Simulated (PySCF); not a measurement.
## Optical rotation: `InChI=1S/C6H7NO/c1-2-5-4-8-6(5)3-7/h2,5-6H,1,4H2/t5-,6-/m1/s1`

Geometry:
```tsv
atom	x (Å)	y (Å)	z (Å)
C1	-2.071	-0.980	-0.425
C2	-0.901	-0.377	-0.528
C3	-0.189	0.243	0.622
C4	0.404	1.646	0.397
O5	1.727	1.191	0.686
C6	1.296	-0.166	0.835
C7	1.843	-1.052	-0.170
N8	2.270	-1.743	-0.974
H9	-2.587	-1.063	0.518
H10	-2.561	-1.414	-1.278
H11	-0.396	-0.306	-1.482
H12	-0.778	0.159	1.536
H13	0.319	2.016	-0.628
H14	0.080	2.418	1.098
H15	1.539	-0.565	1.829
```

The calculation used TDDFT B3LYP/def2-SVPD circular dichroism and optical rotation, one conformer, gas phase in PySCF 2.14.0. Geometry: GFN2-xTB.

The molecule is flexible and this is one conformer; a measurement averages over conformers.

Stereocentres: C3 R, C6 S.

(1) Give the optical rotatory dispersion at 633, 589.3, 546, 436, 405, 365, 355 nm.

(2) And for the mirror image at 589.3 nm?

(3) What is the molar rotation [Φ] = [α]·M/100 of the geometry above at 589.3 nm?

## Answers

(1) [α] in deg dm⁻¹ (g/mL)⁻¹:
```csv
λ (nm),origin-invariant length gauge,modified velocity gauge,length gauge (centre of mass),isotropic polarisability (au)
633,+64.7,+47.6,+64.4,77.8
589.3,+75.3,+55.4,+75.1,78.1
546,+88.8,+65.2,+88.5,78.5
436,+146.4,+106.8,+145.9,80.1
405,+173.6,+126.2,+173.0,80.9
365,+222.0,+160.4,+221.3,82.2
355,+237.5,+171.2,+236.7,82.6
```

(2) -75.3 deg dm⁻¹ (g/mL)⁻¹ (origin-invariant length gauge): the same size and the opposite sign.

(3) With M = 109.13 g/mol, +82.2 deg cm² dmol⁻¹ (origin-invariant length gauge).

The first excitation lies at 6.24 eV (199 nm) with R = -15.9 × 10⁻⁴⁰ esu² cm² (velocity form).

Run time: the PySCF run behind this (15 atoms in its input) took 52 s of wall time on one thread of Arm Neoverse V2, with a peak memory of 0.87 GiB. The host was shared with other jobs, which can slow a run.
